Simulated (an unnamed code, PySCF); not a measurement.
Energy difference R1 → P1 + P2, each structure at its B3LYP-D3(BJ)/def2-TZVP stationary point, reached from a drawn start (curvature not checked).
R1, CH6GeO3 (SMILES [CH3][Ge]([OH])([OH])[OH]) (charge 0, multiplicity 1):
```xyz
11

O     -0.60899    -1.30898     1.23323
Ge    -0.26423    -0.03833     0.02894
O     -1.01845    -0.53703    -1.50939
O     -1.08505     1.45072     0.57002
C      1.63670     0.23908    -0.17605
H     -1.24997    -1.00920     1.88675
H     -1.55343    -1.33020    -1.39766
H     -1.83865     1.66037     0.00792
H      2.03229     0.71795     0.71805
H      2.12996    -0.72040    -0.32202
H      1.81962     0.87603    -1.03979
```
P1: CH3 (SMILES [CH3]), charge 0, multiplicity 2.
P2: GeH3O3 (SMILES [OH][Ge]([OH])[OH]), charge 0, multiplicity 2.

P less R. No zero-point or thermal terms; singlets are restricted closed shells; open shells are unrestricted; no spin–orbit coupling. One arrangement of each flexible species, with no search for the lowest.

Cores are frozen in the correlated methods. In cc and def2 sets filled d and f shells under p-block atoms count as core.

Programs: unnamed code (Gaussian basis) for Hartree–Fock, density functionals and correlated methods; PySCF for M06-2X and the D3/D4 terms. Each number belongs to the level named beside it.

```json
[
 {"level": "B3LYP/def2-TZVPP", "reaction energy (kJ/mol)": "329.4"},
 {"level": "B3LYP-D4/def2-TZVPP", "reaction energy (kJ/mol)": "340.9"},
 {"level": "PBE0-D4/def2-TZVPP", "reaction energy (kJ/mol)": "356.2"},
 {"level": "BHLYP-D4/def2-TZVPP", "reaction energy (kJ/mol)": "349.9"},
 {"level": "M06-2X/def2-TZVPP", "reaction energy (kJ/mol)": "366.1"},
 {"level": "B2PLYP-D3(BJ)/def2-TZVPP", "reaction energy (kJ/mol)": "353.2"},
 {"level": "MP2/cc-pVDZ", "reaction energy (kJ/mol)": "366.9"},
 {"level": "MP2/cc-pVQZ", "reaction energy (kJ/mol)": "380.5"},
 {"level": "CCSD(T)/cc-pVTZ", "reaction energy (kJ/mol)": "(withheld)"}
]
```

**Question.** Fill in the missing entries.

**Answer.** 
- CCSD(T)/cc-pVTZ, reaction energy (kJ/mol): 366.5

The unnamed code is a quantum-chemistry and plane-wave program.
